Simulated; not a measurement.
Question: All-electron calculation, scalar-relativistic Kohn-Sham, PBEsol, spin-polarised, spherical densities, point nucleus; open shells are filled with parallel spins first (spin-orbit coupling, left out, can overturn this in heavy ions). Program: a radial shooting solver on a logarithmic mesh with Libxc functionals. Each species is in its NIST ground configuration. Rank Ac2+, Po2+, Pb2+, Rn2+, Pa2+, U2+, Th2+, Fr2+, Bi2+, At2+, Ra2+, Tl2+ by mean radius of the outermost orbital (bohr), largest first.

Answer: Ac2+ 3.67, Th2+ 2.84, Pa2+ 2.76, Bi2+ 2.60, Po2+ 2.46, At2+ 2.34, Tl2+ 2.26, Rn2+ 2.25, Pb2+ 2.17, Fr2+ 2.15, Ra2+ 2.06, U2+ 1.85.

Cost: 24 timed runs behind this took 0.38 to 0.49 s of wall time each (median 0.44 s), on one thread (processor not recorded).
